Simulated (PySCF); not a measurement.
## Exercise with solution: oscillator strength and radiative lifetime

In2(mu-NH2)2(F)4 (F4H4In2N2), SMILES [NH2][In]([F])[F].[F][In]([NH2])[F] (of the two monomers; the molecule is their bridged dimer), neutral, multiplicity 1.

Coordinates come from a r2SCAN-D4/def2-SVP optimisation. The isomer is the one that the SMILES or the coordinates give; other isomers of the formula were not compared. The def2 effective core potentials stand for the cores of In; spin–orbit coupling is left out. Other conformers were not sampled.

TDA-M06-2X/def2-SVPD run with PySCF puts the first singlet state with f over 0.02 at 7.06 eV (vertical), with the transition dipole (0.000, 0.000, 1.664) in atomic units.

Find the oscillator strength, the wavelength and the radiative lifetime that this transition would have in vacuum if emission retraced absorption.


|μ|² = 2.7689 au, so |μ| = 4.23 D. ΔE = 7.06/27.211 = 0.2595 hartree. f = (2/3) ΔE |μ|² = 0.479 (the program prints 0.479).
λ = 1239.84/7.06 = 176 nm; ν = 56943 cm⁻¹.
Einstein's coefficient A = 0.6670 ν² f s⁻¹ (ν in cm⁻¹) = 1.0e9 s⁻¹, so τ = 1/A = 0.97 ns. This state is S2; the lower singlet has f = 0.000. The figure is the radiative limit of this one transition; relaxation, internal conversion, crossing to triplets and a medium change what is measured.
